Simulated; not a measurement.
Results of a calculation; reference values are marked as such.
Species: Bh3+. Configuration: [Rn] 5f14 6d3.5 7p0.5 (fractional occupations, a model configuration).

Code: a radial shooting solver on a logarithmic mesh with Libxc functionals. Model: Dirac Kohn-Sham, BLYP, spin-unpolarised, spherical densities, point nucleus; open shells fill j = l - 1/2 first.

Energy parts (hartree):
| part | energy |
|---|---|
| total | -41885.0527 |
| kinetic | 57889.7141 |
| electron-nucleus | -114168.2248 |
| Hartree | 15036.6942 |
| exchange-correlation | -643.2362 |

Orbitals (lengths in bohr, moments of r in powers of bohr):
1s1/2: occ. 2; eigenvalue (hartree) -6255.045; <r^4> 8.183e-08
2s1/2: occ. 2; eigenvalue (hartree) -1244.001; <r^4> 0.00001016
2p1/2: occ. 2; eigenvalue (hartree) -1203.575; <r^4> 5.509e-06
2p3/2: occ. 4; eigenvalue (hartree) -894.0598; <r^4> 0.00001446
3s1/2: occ. 2; eigenvalue (hartree) -329.3360; <r^4> 0.0003646
3p1/2: occ. 2; eigenvalue (hartree) -311.3199; <r^4> 0.0003007
3p3/2: occ. 4; eigenvalue (hartree) -237.2321; <r^4> 0.0006035
3d3/2: occ. 4; eigenvalue (hartree) -211.1814; <r^4> 0.0003670
3d5/2: occ. 6; eigenvalue (hartree) -197.8699; <r^4> 0.0004402
4s1/2: occ. 2; eigenvalue (hartree) -92.12093; <r^4> 0.006943
4p1/2: occ. 2; eigenvalue (hartree) -83.73512; <r^4> 0.006828
4p3/2: occ. 4; eigenvalue (hartree) -63.02298; <r^4> 0.01251
4d3/2: occ. 4; eigenvalue (hartree) -50.53709; <r^4> 0.01208
4d5/2: occ. 6; eigenvalue (hartree) -47.05220; <r^4> 0.01404
4f5/2: occ. 6; eigenvalue (hartree) -30.61846; <r^4> 0.01204
4f7/2: occ. 8; eigenvalue (hartree) -29.61395; <r^4> 0.01292
5s1/2: occ. 2; eigenvalue (hartree) -23.39500; <r^4> 0.1054
5p1/2: occ. 2; eigenvalue (hartree) -19.81520; <r^4> 0.1186
5p3/2: occ. 4; eigenvalue (hartree) -14.11577; <r^4> 0.2192
5d3/2: occ. 4; eigenvalue (hartree) -9.06590; <r^4> 0.3091
5d5/2: occ. 6; eigenvalue (hartree) -8.24461; <r^4> 0.3654
5f5/2: occ. 6; eigenvalue (hartree) -2.46167; <r^4> 1.129
5f7/2: occ. 8; eigenvalue (hartree) -2.31135; <r^4> 1.269
6s1/2: occ. 2; eigenvalue (hartree) -4.65635; <r^4> 2.152
6p1/2: occ. 2; eigenvalue (hartree) -3.48475; <r^4> 3.114
6p3/2: occ. 4; eigenvalue (hartree) -2.45194; <r^4> 6.815
6d3/2: occ. 3.5; eigenvalue (hartree) -1.19882; <r^4> 24.08
6d5/2: occ. 0; eigenvalue (hartree) -1.12007; <r^4> 29.80
7p1/2: occ. 0.5; eigenvalue (hartree) -0.89995; <r^4> 116.5
7p3/2: occ. 0; eigenvalue (hartree) -0.74812; <r^4> 216.2

The highest occupied level is 7p1/2 at -24.489 eV. The configuration is held as typed, so some empty levels lie below it. The density falls to 0.001 e/bohr^3 at r = 3.83 bohr. Summed over all electrons, <r^2> = 54.21 bohr^2, which gives a Langevin (diamagnetic) susceptibility term of -42.9 x 10^-6 cm^3/mol.

Time and hardware: the calculation behind this took 0.26 s of wall time on one thread (processor not recorded).
